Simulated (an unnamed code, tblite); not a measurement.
Removing and adding an electron: InMe2(OH) (C₂H₇InO). Charge 0, multiplicity 1. Geometry: PBE-D4/def2-SVP. The unnamed code, gas phase; energy differences of separate SCF runs; the oxidised species was run as a doublet alone; the reduced species was run as a doublet alone.

```xyz
11

In    0.0142   -0.2413    0.1091
C    -1.9171    0.3997    0.8606
H    -1.9254    1.4798    1.1008
H    -2.1509   -0.1916    1.7659
H    -2.6884    0.1983    0.0910
C     1.5844    0.6303   -1.1276
H     1.1738    0.8731   -2.1274
H     2.4304   -0.0740   -1.2401
H     1.9459    1.5663   -0.6582
O     0.3420   -2.1438    0.7761
H     1.1910   -2.4969    0.4496
```

In the def2 sets In takes a core potential; there is no spin–orbit coupling. The xTB rows come from tblite. HOMO above LUMO, or a gap near zero within one spin, warns that the state may not be the lowest or that an electron is smeared out.

```tsv
level	−HOMO (eV)	vertical IE (eV)	−LUMO (eV)	vertical EA (eV)	HOMO–LUMO gap (eV)	IE − EA (eV)	remarks
GFN1-xTB	10.82	13.68	5.94	3.31	4.89	10.36	–
GFN2-xTB	10.56	13.54	6.71	3.76	3.84	9.78	–
PBE-D4/def2-TZVP	6.17	9.09	1.47	–	4.70	–	gap within one spin near zero (+1 doublet)
PBE-D4/def2-TZVPD	6.26	–	1.53	-0.04	4.73	–	HOMO above zero (-1 doublet)
r2SCAN-D4/def2-TZVP	6.47	9.16	1.21	–	5.26	–	–
r2SCAN-D4/def2-TZVPD	6.51	–	1.24	-0.20	5.27	–	HOMO above zero (-1 doublet)
PBE0-D4/def2-TZVP	7.45	9.37	0.77	–	6.68	–	–
PBE0-D4/def2-TZVPD	7.49	–	0.81	-0.17	6.67	–	HOMO above zero (-1 doublet)
```

   A HOMO above zero means that the electron is unbound at that level or that self-interaction error raises the level; the energy of removing that electron tells which. Raw xTB energy differences between charge states are shifted by several eV; the methods need an empirical correction for them. A negative affinity means that the extra electron isn't bound; its size then hangs on the basis.

Cost: timed runs behind this (inputs of 11 atoms), wall time on Arm Neoverse V2: PBE-D4/def2-TZVPD single point in the unnamed code (2 runs), 1.8 to 4.5 s each on 4 threads; r2SCAN-D4/def2-TZVP single point in the unnamed code (2 runs), 2.2 to 11 s each on 4 threads; r2SCAN-D4/def2-TZVPD single point in the unnamed code (2 runs), 3.4 to 16 s each on 4 threads. The hosts were shared with other jobs. The unnamed code was a development build.
